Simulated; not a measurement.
Reaction (formal exchange of groups at the Si–C bond): `NC(F)[SiH3]` + `C[Si](F)(S)S` → `C[Si](F)([SiH3])S` + `NC(F)S`

Program: an electronic-structure code. Geometries: PBE0-D4/def2-TZVP. ΔE: electronic, gas phase. CCSD(T)/CBS is the MP2 limit (def2-TZVPP, def2-QZVPP) plus CCSD(T) − MP2 in def2-TZVPP, frozen cores. DFT in def2-TZVPP. B3LYP here is the variant with VWN-RPA as its local correlation; programs differ in this. One conformer a species, not always the lowest.

`NC(F)[SiH3]`:

```xyz
10

N    -0.198    0.671    1.315
C    -0.414   -0.378    0.407
F     0.167   -1.607    0.831
Si    0.301    0.030   -1.311
H     0.776    0.918    1.420
H    -0.618    0.518    2.222
H    -1.489   -0.580    0.348
H     1.697    0.508   -1.125
H    -0.512    1.101   -1.941
H     0.290   -1.182   -2.166
```

`C[Si](F)(S)S`:

Z-matrix (Å, degrees):
```
C
Si 1 1.848
H 1 1.091 2 110.5
H 1 1.093 2 110.5 3 120.7
H 1 1.092 2 110.1 3 -119.7
F 2 1.600 1 107.7 3 177.9
S 2 2.127 1 115.1 3 58.6
S 2 2.120 1 108.4 3 -61.2
H 7 1.346 2 93.8 1 75.4
H 8 1.344 2 93.9 1 174.6
```

`C[Si](F)([SiH3])S`:

Z-matrix (Å, degrees):
```
C
Si 1 1.856
H 1 1.092 2 110.7
H 1 1.093 2 110.3 3 120.1
H 1 1.093 2 110.5 3 -120.3
F 2 1.608 1 108.2 3 -177.2
Si 2 2.341 1 115.4 3 -56.9
S 2 2.133 1 106.4 3 64.5
H 7 1.488 2 109.3 1 171.7
H 7 1.488 2 111.7 1 -67.6
H 7 1.487 2 109.1 1 52.9
H 8 1.344 2 94.9 1 -170.9
```

`NC(F)S`:

Cartesian coordinates in Å:
```
N -0.729 0.348 -0.960
C -0.198 -0.253 0.195
F -0.980 0.047 1.288
S 1.503 0.322 0.533
H -0.467 1.317 -1.075
H -0.557 -0.180 -1.800
H -0.205 -1.338 0.084
H 1.633 -0.264 1.735
```

CCSD(T)/CBS gives +1.05 eV.

Q: Another level gave +1.01 eV. Which?
A. B3LYP/def2-TZVPP
B. B2PLYP/def2-TZVPP
C. MP2/def2-TZVPP
D. PBE0-D4/def2-TZVPP

A: A. B3LYP 1.01, B2PLYP 1.06, PBE0-D4 0.95, MP2/def2-TZVPP 1.12 eV.

Largest T1 diagnostic among the species: 0.012.

From PBE to PBE0 (25 % exact exchange), in def2-TZVPP and without D4, ΔE moves by +0.05 eV.

CCSD(T)/CBS has its own doubt, a few kJ/mol and more with outer-core shells, so smaller differences from it don't rank the levels.

Wall times of runs on species here (8 to 12 atoms): PBE0-D4/def2-TZVPP single point (4 runs), 2.5 to 4.2 s each on 2 to 4 threads; MP2/def2-QZVPP single point (4 runs), 16 to 29 s each on 2 to 4 threads; PBE0-D4/def2-TZVP relaxation (4 runs), 29 to 48 s each on 2 to 4 threads; PBE0-D4/def2-TZVP vibrational analysis (2 runs), 85 s to 2.5 min each on 2 threads; CCSD(T)/def2-TZVPP single point (4 runs), 62 s to 3.6 min each on 2 to 4 threads. They ran on various AMD EPYC and Arm Neoverse processors. The hosts were shared, and the program was a development build.
